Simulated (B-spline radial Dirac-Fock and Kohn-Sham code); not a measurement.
Model: Dirac-Fock ΔSCF + Breit + QED. Program: an atomic code on a B-spline grid. Free atoms and ions in their tabulated ground configurations, energies from the vacuum level.

Question: Order these levels by binding energy, lowest first.
A. Fm⁴⁺ 5s
B. Pa⁶⁺ 4d5/2
C. Ho⁷⁺ 4p3/2
D. Fr³⁺ 4d5/2
E. Th⁶⁺ 4f5/2
F. Rn³⁺ 4p3/2

Answer: E (419.3 eV), C (431.8 eV), A (514.0 eV), D (608.4 eV), B (792.4 eV), F (837.4 eV).

Question: Order these levels by binding energy, lowest first.
A. Ca⁶⁺ 2p3/2
B. Rn⁷⁺ 4d5/2
C. Ac⁵⁺ 4d5/2
D. Sb⁵⁺ 3d5/2
E. Es⁶⁺ 5p3/2
F. K 2s

Answer: E (365.4 eV), F (386.1 eV), A (469.5 eV), D (597.1 eV), B (632.8 eV), C (704.5 eV).

Question: Order these levels by binding energy, lowest first.
A. Ge²⁺ 4s
B. Dy²⁺ 5p1/2
C. Cf 6p1/2
D. Po 6s
E. Ho³⁺ 4f
F. Lr³⁺ 5f7/2

Answer: D (21.03 eV), A (32.19 eV), C (38.67 eV), E (40.96 eV), F (41.62 eV), B (47.44 eV).

Question: Order these levels by binding energy, lowest first.
A. Am⁴⁺ 6p1/2
B. Md⁺ 6p3/2
C. Kr 4s
D. Db⁺ 5f7/2
E. Np²⁺ 6p1/2
F. Rg 6p3/2

Answer: C (30.99 eV), B (33.38 eV), D (36.38 eV), E (46.39 eV), F (57.21 eV), A (76.97 eV).

Values without a named source are computed, but for edge energies of neutral atoms, which are taken from tables.
